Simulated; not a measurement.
The gradient vanishes at this geometry of [AlH3]+.

```xyz
4

Al     0.0837    -0.4341     0.0881
H      1.0537    -0.1665     1.2813
H     -0.3083     1.6003    -0.3245
H     -0.8290    -0.9997    -1.0448
```
Charge +1, spin multiplicity 2.

Question: Minimum or saddle, according to frozen-core full CI/cc-pVDZ, unrestricted?

Answer: Minimum. Harmonic wavenumbers (cm⁻¹): 260, 528, 549, 626, 1973, 2064. Full CI is exact only within this basis and frozen core, and gives the lowest state of the symmetry of its starting determinant.
